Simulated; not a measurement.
Basis sets compared for Cu(NCMe)Cl (C2H3ClCuN). Charge 0, multiplicity 1. Geometry B3LYP-D4/def2-SVP. The program on 2 threads of Arm Neoverse V1 on a shared host; times are rough, and most runs start from earlier orbitals.

```xyz
8

C    -0.242    0.111   -0.121
C    -1.439    0.665   -0.730
Cl    3.976   -1.837    2.016
Cu    2.240   -1.037    1.138
N     0.712   -0.331    0.363
H    -1.936   -0.099   -1.347
H    -1.174    1.523   -1.368
H    -2.137    1.004    0.051
```

Binding counts from free atoms (C triplet, Cl doublet, Cu doublet, N quartet, H doublet) in the same basis, without a counterpoise term.

| level | functions | energy (Eh) | HOMO (eV) | LUMO (eV) | binding per atom (eV) | wall time |
| --- | --- | --- | --- | --- | --- | --- |
| PBE-D4/def2-SVP | 106 | -2232.4840 | -4.87 | -1.66 | 4.24 | 1.9 s |
| PBE0-D4/def2-SVP | 106 | -2232.5302 | -6.14 | -0.78 | 4.09 | 2.4 s |

**Question.** Estimate the rows for PBE-D4/def2-TZVP (with forces), PBE0-D4/def2-TZVP.

**Answer.** 
```tsv
level	functions	energy (Eh)	HOMO (eV)	LUMO (eV)	binding per atom (eV)	wall time
PBE-D4/def2-TZVP (with forces)	193	-2233.0484	-5.33	-1.91	4.16	4.3 s
PBE0-D4/def2-TZVP	193	-2233.0812	-6.58	-0.97	4.02	6 s
```
